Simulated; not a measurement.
Reactions of C2H3BClF (`BC=C(F)Cl`).

Gas-phase electronic energies from the program, PBE0-D4/def2-TZVP geometries. CCSD(T)/CBS is the MP2 limit (def2-TZVPP, def2-QZVPP) plus CCSD(T) − MP2 in def2-TZVPP, frozen cores. This one scheme is used for every species. Double bonds are as drawn, so ΔE can hold a change between cis and trans. DFT in def2-TZVPP. For Ge outer-core shells are correlated without core-valence functions, which leaves a few kJ/mol of doubt a bond. Scalar relativity is left out up to krypton. One conformer a species, not always the lowest.

| reaction | r2SCAN-D4 (kcal/mol) | PBE-D4 (kcal/mol) | PBE0-D4 (kcal/mol) | HF/CBS(def2) (kcal/mol) |
| --- | --- | --- | --- | --- |
| `B/C=C(\F)Cl` + H₂S → `BS` + `C=C(F)Cl` | -14.0 | -14.4 | -14.4 | -13.3 |
| `B/C=C(\F)Cl` + `CB[SiH2]S` → `BS[SiH2]BC` + `C=C(F)Cl` | -12.2 | -13.0 | -12.8 | -10.1 |
| `B/C=C(\F)Cl` + H₂O → `O/C=C(/F)Cl` + BH₃ | 30.6 | 30.0 | 29.8 | 26.8 |
| `B/C=C(\F)Cl` + NH₃ → `B/C=C(/N)F` + HCl | -14.5 | -13.5 | -14.9 | -16.6 |
| `B/C=C(\F)Cl` → `C=C(F)BCl` | -33.2 | -32.4 | -33.6 | -36.4 |
| `B/C=C(\F)Cl` + `F[SiH2]C(F)[SiH3]` → `BC([SiH3])[SiH2]F` + `F/C=C(\F)Cl` | -4.6 | -4.6 | -6.0 | -2.7 |
| `B/C=C(\F)Cl` → `FB1CC1Cl` | -27.5 | -27.5 | -30.0 | -26.2 |
| `B/C=C(\F)Cl` + `OCF` → `BOCF` + `C=C(F)Cl` | -21.2 | -20.4 | -21.2 | -25.1 |
| `B/C=C(\F)Cl` + `CC` → `CC/C=C(\F)Cl` + BH₃ | 21.4 | 21.4 | 19.9 | 17.0 |
| `B/C=C(\F)Cl` + `[OH][GeH2][F]` → `B[O][GeH2][F]` + `C=C(F)Cl` | -22.0 | -21.1 | -22.0 | -26.3 |

Q: Give the CCSD(T)/CBS values in the same order. (An estimate is asked.)

A: the program gave: -14.7, -13.5, 30.5, -12.3, -35.4, -5.9, -29.3, -23.4, 17.6, -24.1 kcal/mol.

Largest T1 diagnostic: 0.015, for `BS`.

Wall times of runs on species here (2 to 13 atoms): PBE-D4/def2-TZVPP single point (23 runs), 0.2 to 5.5 s each; r2SCAN-D4/def2-TZVPP single point (23 runs), 0.45 to 10 s each; PBE0-D4/def2-TZVP relaxation (23 runs), 0.6 s to 2 min each; PBE0-D4/def2-TZVP vibrational analysis (20 runs), 0.8 s to 5.1 min each. They ran on 2 to 4 threads of various AMD EPYC, Arm Neoverse and Intel Xeon processors (where recorded). Some hosts were shared with other jobs. The program was a development build.
